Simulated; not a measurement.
Isoelectronic series with 39 electrons, each ion in its NIST ground configuration. Calculated with a radial shooting solver on a logarithmic mesh with Libxc functionals: scalar-relativistic Kohn-Sham, PBE, spin-polarised, spherical densities, finite nucleus; open shells are filled with parallel spins first (spin-orbit coupling, left out, can overturn this in heavy ions); Fermi nuclear charge, rms radius of each element as measured or else 0.836 A^(1/3) + 0.57 fm. Total energies (hartree) and orbital eigenvalues (hartree) (* marks an orbital that is empty in some or all of the ions):

| ion | configuration | E (hartree) | 5s up* | 4d down* | 4d up | 4p down | 4p up |
|---|---|---|---|---|---|---|---|
| Ag8+ | [Kr] 4d3 | -5297.56496 | -3.59465 | -4.88158 | -5.01511 | -7.03025 | -7.16523 |
| Cs16+ | [Kr] 4d3 | -7690.8120 | -10.17149 | -14.47326 | -14.66290 | -17.90908 | -18.10299 |
| Eu24+ | [Kr] 4d3 | -10586.0846 | -19.65072 | -28.26916 | -28.51275 | -33.12642 | -33.37393 |
| Lu32+ | [Kr] 4d3 | -14012.9584 | -32.09876 | -46.20625 | -46.50327 | -52.70637 | -53.00602 |
| Au40+ | [Kr] 4d3 | -18010.6212 | -47.66409 | -68.28705 | -68.63762 | -76.74515 | -77.09691 |
| Fr48+ | [Kr] 4d3 | -22630.2761 | -66.56658 | -94.54091 | -94.94554 | -105.3802 | -105.7848 |
| Am56+ | [Kr] 4d3 | -27941.3730 | -89.11622 | -125.0129 | -125.4724 | -138.7834 | -139.2420 |
| Lr64+ | [Kr] 4d3 | -34041.0931 | -115.7522 | -159.7591 | -160.2749 | -177.1607 | -177.6751 |

Time and hardware: 8 timed runs behind this needed 0.18 to 0.19 s of wall time each (median 0.18 s), on one thread (processor not recorded).
